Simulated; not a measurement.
PBE exchange is replaced step by step with exact exchange (0 % is PBE, 25 % PBE0; no dispersion term), basis def2-SVP. System: RhCl porphine (C₂₀H₁₂ClN₄Rh). Charge 0, multiplicity 1. Geometry: r2SCAN-D4/def2-SVP, each spin state at its own.

Geometry of the singlet:

```xyz
38

C    -4.035   -1.334    0.570
C    -3.427   -2.545    0.405
C    -2.029   -2.283    0.165
C    -1.061   -3.261   -0.037
C     0.290   -3.032   -0.273
C     1.275   -4.066   -0.481
C     2.476   -3.439   -0.657
C     2.227   -2.022   -0.556
C     3.202   -1.036   -0.662
C     2.986    0.335   -0.572
C     4.015    1.339   -0.689
C     3.406    2.551   -0.525
C     2.004    2.290   -0.308
C     1.041    3.267   -0.080
C    -0.315    3.040    0.130
C    -1.295    4.071    0.362
C    -2.496    3.445    0.539
C    -2.251    2.029    0.415
C    -3.221    1.041    0.548
C    -3.010   -0.328    0.430
N    -1.801   -0.927    0.163
N    -0.921    1.806    0.145
N     1.767    0.936   -0.361
N     0.887   -1.796   -0.343
H    -5.086   -1.122    0.767
H    -3.872   -3.540    0.439
H    -1.392   -4.302   -0.005
H     1.058   -5.134   -0.490
H     3.454   -3.883   -0.840
H     4.230   -1.368   -0.829
H     5.067    1.127   -0.875
H     3.853    3.545   -0.549
H     1.381    4.305   -0.062
H    -1.076    5.139    0.383
H    -3.472    3.888    0.737
H    -4.240    1.371    0.767
Rh    0.000    0.000   -0.002
Cl    0.383   -0.109    2.230
```

In the def2 sets Rh takes a core potential; there is no spin–orbit coupling. Single mean-field runs in def2-SVP are fitted with def2-universal-jkfit. The restricted singlet is unstable towards broken spin symmetry in Hartree–Fock (as tested in another run); at PBE with 5 % exact exchange/def2-SVP, PBE with 10 % exact exchange/def2-SVP, PBE with 15 % exact exchange/def2-SVP, PBE with 35 % exact exchange/def2-SVP and others this wasn't settled.

```csv
exact exchange (%),HOMO (eV),LUMO (eV),gap (eV),triplet − singlet (kJ/mol)
5,-5.32,-3.48,1.84,84.0
10,-5.51,-3.30,2.21,85.3
15,-5.63,-3.12,2.52,86.4
35,-6.13,-2.37,3.75,88.4
50,-6.48,-2.00,4.48,87.2
```

Run times: 10 timed runs behind this (inputs of 38 atoms) needed 5.5 to 16 s of wall time each (median 8.8 s), on one NVIDIA H100 GPU, with 2 threads of AMD EPYC 7R13. Launch command: `dft run in.yaml --threads 2 --pin off --events-out ev --progress --plain --max-ram 22528MiB --backend cuda --devices 0, --max-vram 18GiB`. The hosts and some GPUs were shared with other jobs. The program was a development build.
